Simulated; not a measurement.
Born–Oppenheimer molecular dynamics of CH11BN2O (16 atoms, charge 0, multiplicity 1). It starts from a rough guess of a transition structure, not a stationary point.

Method: UKS r2SCAN-D4/STO-3G.

| Property | Result |
| --- | --- |
| ensemble | NVE (velocity Verlet) |
| time step | 0.5 fs |
| steps asked | 121 |
| starting velocities drawn for | 300 K |
| seed | 289382 |

Frames 5 fs apart, positions in Å, forces in eV/Å.

Velocities at 0.0 fs (Å/ps):

```
B -3.03 5.75 5.07
O -2.83 1.26 -4.58
C 3.55 1.47 2.46
H 3.62 14.42 -16.55
H -11.56 -4.25 0.47
H 0.68 4.47 17.65
N 3.94 -8.24 -1.16
H 2.82 -14.01 -23.46
N -5.07 -1.49 4.07
H -5.69 -12.35 -24.59
H -10.14 20.65 10.76
H 20.04 -22.05 7.17
H -0.26 4.39 -2.58
H 38.15 10.91 -10.70
H 2.90 1.27 1.53
H 10.18 32.76 -11.13
```

```xyz
16
Properties=species:S:1:pos:R:3:forces:R:3 time_fs=0.0 energy_less_start_eV=0.000 T=300
B 0.840 1.190 0.349 -2.74 -2.97 -1.08
O 1.107 -0.385 -0.355 -0.16 2.38 5.33
C 0.739 -0.459 -1.701 -0.65 0.16 -1.68
H 1.417 1.173 1.365 0.05 0.07 0.12
H 1.060 2.000 -0.469 0.08 0.05 0.01
H -1.112 -0.131 0.988 0.40 -0.49 -0.19
N -0.923 1.170 0.722 4.64 -3.84 -0.39
H 0.279 -1.075 0.335 -1.18 -0.38 0.26
N -0.809 -1.435 1.025 2.55 5.03 -2.24
H 1.334 0.248 -2.289 0.19 0.30 -0.45
H -0.324 -0.231 -1.851 -0.62 0.06 -0.43
H 0.939 -1.475 -2.062 0.01 -0.47 -0.31
H -1.090 1.762 1.521 -0.50 1.41 1.40
H -1.454 1.500 -0.071 -1.15 0.92 -1.33
H -0.575 -1.780 1.942 0.25 -0.89 1.70
H -1.429 -2.072 0.551 -1.15 -1.35 -0.71
16
Properties=species:S:1:pos:R:3:forces:R:3 time_fs=5.0 energy_less_start_eV=-0.333 T=483
B 0.795 1.185 0.359 -1.07 -2.49 -1.06
O 1.092 -0.361 -0.338 -0.52 1.71 3.67
C 0.745 -0.456 -1.712 -0.81 0.17 -1.81
H 1.459 1.245 1.338 -0.35 -0.17 -0.14
H 1.009 1.993 -0.474 -0.09 -0.07 0.12
H -1.072 -0.184 1.027 -0.19 0.06 -0.39
N -0.872 1.114 0.717 1.07 1.74 -0.51
H 0.172 -1.148 0.298 0.18 0.52 0.77
N -0.811 -1.406 1.032 0.23 -0.38 -1.35
H 1.323 0.210 -2.416 -0.08 -0.14 0.76
H -0.346 -0.175 -1.849 0.61 -0.71 -0.45
H 0.983 -1.515 -2.029 -0.71 0.63 -0.03
H -1.106 1.827 1.517 0.54 -1.20 -1.26
H -1.339 1.591 -0.162 0.40 -1.23 1.69
H -0.573 -1.845 1.998 -0.45 0.40 -1.70
H -1.498 -2.052 0.459 1.24 1.16 1.68
16
Properties=species:S:1:pos:R:3:forces:R:3 time_fs=10.0 energy_less_start_eV=-0.718 T=696
B 0.727 1.126 0.344 1.79 -0.73 -0.92
O 1.070 -0.313 -0.270 -0.98 0.18 -0.52
C 0.738 -0.449 -1.751 -0.11 -0.05 2.24
H 1.428 1.275 1.297 -0.47 -0.39 -0.07
H 0.939 1.973 -0.458 -0.16 -0.17 -0.01
H -1.060 -0.193 0.991 -0.03 1.10 0.29
N -0.794 1.066 0.706 0.20 -0.86 0.42
H 0.121 -1.119 0.384 1.31 0.40 -0.69
N -0.802 -1.366 1.018 0.91 1.10 -0.02
H 1.326 0.179 -2.421 0.61 0.54 0.02
H -0.314 -0.242 -1.952 -0.76 0.28 -0.09
H 0.902 -1.496 -2.019 0.27 -0.51 -0.10
H -1.046 1.761 1.407 0.07 0.68 1.74
H -1.243 1.506 -0.085 -1.42 0.09 -1.99
H -0.618 -1.883 1.870 0.78 -0.16 1.71
H -1.470 -1.942 0.566 -1.99 -1.51 -1.99
16
Properties=species:S:1:pos:R:3:forces:R:3 time_fs=15.0 energy_less_start_eV=-0.217 T=420
B 0.696 1.053 0.308 2.63 2.20 -0.34
O 1.036 -0.263 -0.209 0.68 -2.30 -4.41
C 0.726 -0.442 -1.756 -0.20 -0.31 1.65
H 1.320 1.225 1.269 0.52 -0.10 0.66
H 0.846 1.924 -0.453 0.43 0.14 -0.47
H -1.055 -0.051 1.013 0.41 -1.85 0.35
N -0.728 1.027 0.695 -5.00 3.33 -0.09
H 0.268 -1.024 0.375 -1.66 -0.77 0.30
N -0.790 -1.329 0.999 -0.81 -2.00 -0.13
H 1.413 0.217 -2.364 -0.57 -0.52 0.68
H -0.357 -0.266 -2.058 0.92 0.49 0.71
H 0.869 -1.527 -2.018 0.52 0.70 0.40
H -0.935 1.715 1.490 0.04 -0.40 -1.09
H -1.325 1.336 -0.166 0.52 -0.30 1.81
H -0.565 -1.876 1.901 -0.46 0.67 -1.02
H -1.571 -1.927 0.484 2.04 1.01 0.97
16
Properties=species:S:1:pos:R:3:forces:R:3 time_fs=20.0 energy_less_start_eV=-0.243 T=433
B 0.718 1.029 0.269 1.06 4.01 1.20
O 1.009 -0.250 -0.208 0.64 -4.82 -4.06
C 0.713 -0.439 -1.720 1.34 0.05 3.06
H 1.296 1.148 1.332 0.04 0.17 -0.89
H 0.848 1.894 -0.534 0.68 -0.02 0.17
H -0.959 -0.175 1.088 -0.33 1.79 -0.44
N -0.729 1.024 0.689 -1.73 -0.51 2.18
H 0.148 -1.049 0.391 1.08 0.24 -0.63
N -0.781 -1.312 0.979 1.10 -0.86 1.29
H 1.434 0.199 -2.210 0.48 0.62 -0.79
H -0.293 -0.177 -2.038 -0.82 0.16 0.03
H 0.948 -1.482 -1.951 -0.13 -0.44 -0.15
H -0.845 1.681 1.472 -0.81 0.89 0.02
H -1.428 1.153 -0.041 -0.95 1.07 -0.76
H -0.560 -1.785 1.853 0.17 -0.87 0.98
H -1.444 -1.838 0.457 -1.82 -1.51 -1.22
16
Properties=species:S:1:pos:R:3:forces:R:3 time_fs=25.0 energy_less_start_eV=-0.725 T=698
B 0.764 1.080 0.248 -0.74 -0.31 -0.44
O 0.992 -0.298 -0.263 0.95 -0.47 0.94
C 0.725 -0.430 -1.639 1.04 0.76 -2.60
H 1.312 1.116 1.263 0.63 0.57 0.59
H 0.993 1.873 -0.589 0.03 0.31 0.23
H -0.925 -0.058 1.087 -0.52 -1.32 0.13
N -0.770 1.027 0.710 -1.52 3.35 -0.18
H 0.182 -1.063 0.320 -0.32 -0.25 0.96
N -0.769 -1.322 0.973 -0.59 -1.78 -0.23
H 1.475 0.241 -2.168 -0.80 -0.62 -0.01
H -0.308 -0.076 -1.974 0.75 -0.85 0.28
H 0.989 -1.488 -1.908 -0.82 0.44 -0.30
H -0.914 1.793 1.422 -0.07 -0.35 -0.06
H -1.599 1.172 0.036 1.36 0.10 0.16
H -0.558 -1.824 1.883 -0.24 -0.19 -0.89
H -1.462 -1.896 0.371 0.86 0.60 1.40
16
Properties=species:S:1:pos:R:3:forces:R:3 time_fs=30.0 energy_less_start_eV=-0.514 T=581
B 0.798 1.131 0.226 -0.52 -2.06 1.11
O 0.991 -0.356 -0.301 1.94 2.48 6.67
C 0.754 -0.413 -1.603 -1.18 -1.46 -5.29
H 1.425 1.200 1.251 -0.51 0.08 -0.49
H 1.144 1.909 -0.594 -0.71 -0.03 0.04
H -1.003 -0.109 1.100 0.23 -0.14 -0.12
N -0.829 1.073 0.735 0.83 1.38 -0.22
H 0.209 -1.108 0.382 -0.36 0.11 -0.36
N -0.761 -1.357 0.972 -0.10 -0.37 0.90
H 1.417 0.213 -2.182 0.83 0.66 -0.77
H -0.257 -0.118 -1.879 -1.20 0.33 -0.54
H 0.874 -1.452 -1.948 0.11 -0.41 -0.41
H -1.011 1.879 1.393 0.34 -0.49 0.35
H -1.598 1.249 0.041 0.43 -0.04 -0.76
H -0.581 -1.936 1.814 0.26 0.06 0.54
H -1.439 -1.930 0.444 -0.40 -0.09 -0.66
16
Properties=species:S:1:pos:R:3:forces:R:3 time_fs=35.0 energy_less_start_eV=-0.620 T=640
B 0.818 1.140 0.225 -1.64 -1.29 0.84
O 1.017 -0.380 -0.258 1.02 2.23 0.90
C 0.760 -0.415 -1.665 -2.06 -0.38 -2.09
H 1.462 1.307 1.184 -0.04 -0.28 0.53
H 1.139 1.939 -0.592 -0.76 -0.40 -0.22
H -1.050 -0.224 1.109 0.33 1.15 -0.24
N -0.872 1.142 0.752 2.10 -1.97 -1.42
H 0.191 -1.130 0.379 0.29 0.41 -0.56
N -0.759 -1.404 0.985 -0.89 -0.66 0.44
H 1.445 0.246 -2.291 -0.66 -0.68 0.83
H -0.336 -0.126 -1.870 1.27 0.22 -0.06
H 0.781 -1.469 -2.058 0.66 0.38 0.34
H -1.049 1.897 1.455 -0.08 0.18 -0.09
H -1.504 1.331 -0.087 0.33 0.34 0.72
H -0.564 -2.016 1.814 0.05 0.48 0.18
H -1.457 -1.955 0.426 0.11 0.28 -0.11
16
Properties=species:S:1:pos:R:3:forces:R:3 time_fs=40.0 energy_less_start_eV=-0.370 T=503
B 0.803 1.121 0.244 -1.45 -0.28 1.19
O 1.058 -0.371 -0.198 -0.06 1.46 -3.71
C 0.733 -0.428 -1.762 0.70 -0.75 3.73
H 1.468 1.354 1.197 -0.17 -0.29 -0.07
H 0.967 1.886 -0.636 -0.11 -0.20 -0.08
H -1.026 -0.128 1.063 -0.09 -0.43 -0.05
N -0.879 1.182 0.752 2.18 -1.52 -1.12
H 0.216 -1.088 0.288 -0.94 -0.63 1.53
N -0.770 -1.454 1.005 0.05 2.57 -1.95
H 1.413 0.206 -2.293 0.99 0.79 -0.47
H -0.267 -0.065 -1.898 -1.34 0.35 -0.32
H 0.820 -1.460 -2.120 0.06 -0.39 0.13
H -1.086 1.919 1.492 0.31 -0.47 -0.60
H -1.366 1.495 -0.144 -0.27 -0.18 0.98
H -0.538 -2.012 1.866 -0.43 0.00 -0.43
H -1.478 -1.943 0.370 0.58 -0.02 1.24
16
Properties=species:S:1:pos:R:3:forces:R:3 time_fs=45.0 energy_less_start_eV=-0.144 T=378
B 0.758 1.093 0.284 -0.38 0.04 -1.14
O 1.097 -0.341 -0.187 -1.77 -0.20 -3.20
C 0.714 -0.444 -1.799 1.32 1.92 3.20
H 1.442 1.341 1.216 -0.14 0.05 -0.11
H 0.770 1.791 -0.681 0.66 0.31 0.62
H -1.024 -0.072 1.003 -0.53 0.47 0.08
N -0.846 1.190 0.736 1.09 -2.55 -0.02
H 0.114 -1.153 0.449 1.77 0.06 -1.17
N -0.778 -1.461 1.003 -0.78 2.63 1.00
H 1.479 0.232 -2.312 -0.95 -0.88 0.51
H -0.319 0.014 -1.980 1.13 -1.12 0.12
H 0.872 -1.498 -2.140 -0.54 0.47 0.30
H -1.065 1.888 1.470 0.36 -0.01 1.01
H -1.332 1.620 -0.072 -0.67 -0.53 -0.68
H -0.581 -2.004 1.862 0.17 0.06 0.41
H -1.466 -1.988 0.469 -0.72 -0.72 -0.92
16
Properties=species:S:1:pos:R:3:forces:R:3 time_fs=50.0 energy_less_start_eV=-0.372 T=505
B 0.705 1.067 0.302 1.20 0.24 -1.76
O 1.112 -0.314 -0.223 -1.67 -1.12 -2.08
C 0.720 -0.435 -1.768 1.21 -0.61 3.62
H 1.387 1.330 1.217 0.02 -0.04 0.19
H 0.721 1.775 -0.621 0.85 0.82 -0.13
H -1.115 0.033 0.959 0.45 -0.78 0.08
N -0.800 1.163 0.719 -2.71 0.12 0.70
H 0.253 -1.227 0.449 -1.31 0.42 -0.12
N -0.799 -1.429 1.005 -0.34 -0.28 -0.36
H 1.445 0.157 -2.283 1.04 0.89 -0.84
H -0.258 -0.085 -2.047 -1.29 0.47 0.19
H 0.823 -1.477 -2.098 0.09 -0.36 0.28
H -0.950 1.792 1.579 0.21 -0.78 -0.89
H -1.417 1.620 -0.054 0.88 -0.92 1.22
H -0.611 -1.967 1.914 -0.11 0.73 -0.58
H -1.482 -2.116 0.486 1.48 1.23 0.48
16
Properties=species:S:1:pos:R:3:forces:R:3 time_fs=55.0 energy_less_start_eV=-0.720 T=697
B 0.679 1.049 0.281 2.92 1.74 -1.45
O 1.101 -0.301 -0.289 -1.35 -0.62 1.27
C 0.748 -0.425 -1.681 -0.34 0.07 -2.48
H 1.328 1.299 1.247 -0.12 -0.56 -0.14
H 0.850 1.905 -0.548 -0.03 -0.47 0.34
H -1.111 -0.015 0.932 0.63 -0.60 0.05
N -0.786 1.121 0.717 -0.49 -3.05 1.24
H 0.183 -1.198 0.404 -0.57 0.60 0.68
N -0.820 -1.387 1.004 1.60 1.90 -0.75
H 1.492 0.160 -2.339 -1.05 -0.69 0.80
H -0.314 -0.140 -2.030 1.15 0.26 0.93
H 0.791 -1.502 -1.986 0.49 0.26 0.27
H -0.811 1.609 1.611 -0.60 1.03 0.82
H -1.432 1.509 0.056 -1.44 1.37 -1.27
H -0.636 -1.817 1.925 0.37 -0.11 0.67
H -1.331 -2.100 0.495 -1.19 -1.13 -0.96
```

Of the whole run (60 fs, mean temperature of the second half 534 K): The conserved energy stayed within 0.44 meV per atom of its start (net change 0.0023 meV per atom), so the integration is sound. The system heated up, since it started high on the potential surface and ran downhill. A run of 0.06 ps of so small a system gives no equilibrium averages. The orbitals stay closed-shell, which can raise the energy where a bond breaks towards radicals; this wasn't checked here. Limits of this set-up: minimal basis.

Time of the run: 15 min on 1 thread of Arm Neoverse V1, on a shared host, peak memory 0.19 GiB.
